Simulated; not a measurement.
Ionisation of the lawrencium ion Lr+, [Rn] 5f14 7s2, to [Rn] 5f14 7s1 as the strength of local exchange is varied. All-electron calculation, scalar-relativistic Kohn-Sham, Slater X-alpha exchange (alpha = 2/3 is LDA exchange), no correlation, spin-polarised, spherical densities, finite nucleus; Fermi nuclear charge, rms radius 5.95 fm (estimated from 0.836 A^(1/3) + 0.57 fm). Program: a radial shooting solver on a logarithmic mesh with Libxc functionals.

alpha	E(Lr+) (hartree)	exchange (hartree)	IE (eV)	-e of the level emptied (eV)	<r> of it (bohr)
0.667	-37463.1354	-553.2042	13.676	10.699 (7s)	3.202
0.68	-37474.0309	-564.1597	13.764	10.793 (7s)	3.193
0.714	-37502.5428	-592.8440	13.997	11.040 (7s)	3.171
0.922	-37677.4675	-769.3054	15.463	12.605 (7s)	3.041
0.926	-37680.8398	-772.7154	15.492	12.636 (7s)	3.038
0.935	-37688.4288	-780.3902	15.557	12.706 (7s)	3.033
1.023	-37762.7159	-855.5984	16.200	13.399 (7s)	2.982

NIST Atomic Spectra Database: 14.54 +/- 0.04 eV (theoretical). The Delta-SCF value meets it near alpha = 0.79.

Beside tabulated values, note that scalar-relativistic runs lack spin-orbit coupling.

Cost: 14 timed runs behind this took 0.34 to 0.37 s of wall time each (median 0.35 s), on one thread (processor not recorded).
